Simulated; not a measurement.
Coulomb parameter of the 5f shell of the mendelevium ion Md3+ in the model configuration [Rn] 5f10.5 7s1.5, as a second difference U = [E(n + 0.25) + E(n - 0.25) - 2 E(n)] / (0.25)^2 with all orbitals relaxed. "Bare": the charge of the atom changes with n. "Screened": the 7s shell takes up the change at fixed total charge, which measures U(5f,5f) + U(7s,7s) - 2 U(5f,7s). All-electron calculation, scalar-relativistic Kohn-Sham, PBEsol, spin-unpolarised, spherical densities, finite nucleus; Fermi nuclear charge, rms radius 5.89 fm (estimated from 0.836 A^(1/3) + 0.57 fm). Program: a radial shooting solver on a logarithmic mesh with Libxc functionals.

| case | configuration | E - E(n) (eV) |
|---|---|---|
| start | [Rn] 5f10.5 7s1.5 | 0.000 |
| bare +0.25 | [Rn] 5f10.75 7s1.5 | -11.125 |
| bare -0.25 | [Rn] 5f10.25 7s1.5 | 12.195 |
| screened +0.25 | [Rn] 5f10.75 7s1.25 | -4.497 |
| screened -0.25 | [Rn] 5f10.25 7s1.75 | 4.830 |

U(bare) = 17.116 eV, U(screened by 7s) = 5.322 eV, against the Slater integral F0(5f,5f) = 24.989 eV with frozen orbitals.

Cost: 5 timed runs behind this took 0.17 s of wall time each, on one thread (processor not recorded).
